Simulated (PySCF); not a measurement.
Cu(en)2 (C4H16CuN4), SMILES C1C[NH2]->[Cu+2]2(<-[NH2]1)<-[NH2]CC[NH2]->2 (connectivity only; charge and spin as stated), charge +2, multiplicity 2.

Geometry: r2SCAN-D4/def2-SVP. The spin state was assumed, not searched. The isomer is the one that the SMILES or the coordinates give; other isomers of the formula were not compared. The values are those of a single conformer.

Method: TDA-LC-ωPBE/def2-SVP run with PySCF 2.14.0.

Vertical excitations. 

```json
[
 {"state": "root 1", "energy (eV)": "2.54", "λ (nm)": "487", "f": "0.000", "main pairs": "β HOMO−2→LUMO 43 %, β HOMO−7→LUMO 37 %, β HOMO−4→LUMO 13 %"},
 {"state": "root 2", "energy (eV)": "2.76", "λ (nm)": "449", "f": "0.000", "main pairs": "β HOMO−8→LUMO 79 %, β HOMO−3→LUMO 19 %"},
 {"state": "root 3", "energy (eV)": "2.81", "λ (nm)": "441", "f": "0.000", "main pairs": "β HOMO−6→LUMO 98 %"},
 {"state": "root 4", "energy (eV)": "2.83", "λ (nm)": "438", "f": "0.000", "main pairs": "β HOMO−9→LUMO 81 %, β HOMO−7→LUMO 15 %"},
 {"state": "root 5", "energy (eV)": "4.64", "λ (nm)": "267", "f": "0.092", "main pairs": "β HOMO→LUMO 92 %"},
 {"state": "root 6", "energy (eV)": "5.00", "λ (nm)": "248", "f": "0.282", "main pairs": "β HOMO−1→LUMO 93 %"}
]
```
Unrestricted roots are not spin-pure.
